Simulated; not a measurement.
Reactions of CH3FSTe, SMILES `FC(S)[TeH]`.

Computed with an electronic-structure code on PBE0-D4/def2-TZVP structures; ΔE is electronic, products minus reactants. CBS: MP2 limit from def2 TZ/QZ plus the TZ coupled-cluster correction, frozen cores. This one scheme is used for every species. Functionals use def2-TZVPP. def2 core potentials past Kr. For Ga, Se, Te outer-core shells are correlated without core-valence functions, which leaves a few kJ/mol of doubt a bond. Scalar relativity is left out up to krypton. Each species was taken in one conformer, which may not be the lowest.

```
                                                                       reaction  PBE-D4 (kJ/mol)  PBE0-D4 (kJ/mol)  ωB97X-V (kJ/mol)
                                      `FC(S)[TeH]` + `BNC` → `BNC[TeH]` + `FCS`              -13               -16               -14
             `FC(S)[TeH]` + `[CH3][Zn][CH2]S` → `SC[TeH]` + `[CH3][Zn][CH](F)S`               -5                -5                -5
                       `FC(S)[TeH]` + `[CH3][AlH2]` → `[CH3][AlH][TeH]` + `FCS`             -175              -185              -178
`FC(S)[TeH]` + `[CH3][Ga]([CH3])[SeH]` → `[CH3][Ga]([CH3])[TeH]` + `FC(S)[SeH]`               -2                -3                -2
                                           `FC(S)[TeH]` + NH₃ → `NC(F)S` + H₂Te               -4               -10               -13
                            `FC(S)[TeH]` + `CO[SiH3]` → `[SiH3]OC[TeH]` + `FCS`              -17               -17               -14
                            `FC(S)[TeH]` + `CC[SiH3]` → `CC[SiH2][TeH]` + `FCS`             -112              -121              -114
                           `FC(S)[TeH]` + `O[SiH2]F` → `O[SiH](F)[TeH]` + `FCS`             -109              -115              -109
                                     `FC(S)[TeH]` + CH₃OH → `COC(F)[TeH]` + H₂S               -9               -10               -16
                                      `FC(S)[TeH]` + H₂Se → `FC(S)[SeH]` + H₂Te                4                 3                 1
```

Problem. Give the CCSD(T)/CBS values in the same order. (Estimate.)

Solution. The calculation gave: -15, -4, -179, 0, 2, -15, -114, -104, -8, 7 kJ/mol.

Largest T1 diagnostic: 0.014, for `[CH3][Zn][CH](F)S`.

Wall-clock times of runs on species here (3 to 12 atoms): PBE-D4/def2-TZVPP single point (25 runs), 0.2 to 6.1 s each; PBE0-D4/def2-TZVPP single point (25 runs), 0.25 to 7 s each; wB97X-V/def2-TZVPP single point (25 runs), 0.45 to 17 s each; PBE0-D4/def2-TZVP relaxation (25 runs), 0.6 s to 3.1 min each; CCSD(T)/def2-TZVPP single point (23 runs), 0.3 s to 5.8 min each; PBE0-D4/def2-TZVP vibrational analysis (21 runs), 1.5 s to 4.3 min each. They ran on 2 to 4 threads of various AMD EPYC, Arm Neoverse and Intel Xeon processors (where recorded). Some hosts were shared with other jobs. The program was a development build.
